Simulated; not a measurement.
Species: Ac III. Configuration: [Xe] 4f14 5d10 6s1 6p6 7s1 7p1 (not the ground configuration). All-electron calculation, scalar-relativistic Kohn-Sham, AM05, spin-polarised, spherical densities, finite nucleus; open shells are filled with parallel spins first (spin-orbit coupling, left out, can overturn this in heavy ions); Fermi nuclear charge, rms radius 5.6697 fm. Program: a radial shooting solver on a logarithmic mesh with Libxc functionals.

Normalised radial functions P(r) = r R(r), r in bohr:

r          5d down    6s up  7s down
0.0006636   0.0000   0.0447   0.0198
0.0009139   0.0000   0.0556   0.0246
0.001259    0.0000   0.0684   0.0302
0.001733    0.0001   0.0827   0.0366
0.002368    0.0002   0.0974   0.0431
0.003261    0.0005   0.1116   0.0493
0.004491    0.0011   0.1218   0.0538
0.006184    0.0026   0.1229   0.0543
0.008516    0.0059   0.1080   0.0478
0.01173     0.0133   0.0695   0.0307
0.01615     0.0292   0.0028   0.0012
0.02224     0.0611  -0.0851  -0.0377
0.03039     0.1184  -0.1635  -0.0723
0.04185     0.2139  -0.1826  -0.0807
0.05763     0.3396  -0.0845  -0.0372
0.07936     0.4429   0.1160   0.0515
0.1093      0.4072   0.2617   0.1156
0.1505      0.1150   0.1356   0.0592
0.2073     -0.3657  -0.2219  -0.0990
0.2854     -0.6506  -0.3512  -0.1534
0.3899     -0.3423   0.0505   0.0283
0.537       0.4674   0.5201   0.2286
0.7395      1.1134   0.2812   0.0948
1.018       1.0939  -0.5167  -0.2599
1.402       0.6240  -0.9698  -0.3225
1.931       0.2115  -0.7334   0.0894
2.66        0.0386  -0.2869   0.5520
3.663       0.0032  -0.0568   0.6118
5.004       0.0001  -0.0051   0.3527
6.891       0.0000  -0.0001   0.1014
9.49        0.0000  0.0000   0.0123
13.07       0.0000  0.0000   0.0005

5d down: eigenvalue -101.21 eV, 2 radial nodes at r = 0.163, 0.452 bohr, <r> = 0.956 bohr, 90 % of the charge inside 1.39 bohr. 6s up: eigenvalue -60.844 eV, 5 radial nodes at r = 0.0163, 0.0667, 0.171, 0.379, 0.834 bohr, <r> = 1.57 bohr, 90 % of the charge inside 2.21 bohr. 7s down (empty): eigenvalue -15.987 eV, 6 radial nodes at r = 0.0163, 0.0666, 0.171, 0.376, 0.807, 1.83 bohr, <r> = 3.52 bohr, 90 % of the charge inside 4.99 bohr.

The calculation behind this took 0.75 s (wall time) on one thread (processor not recorded).
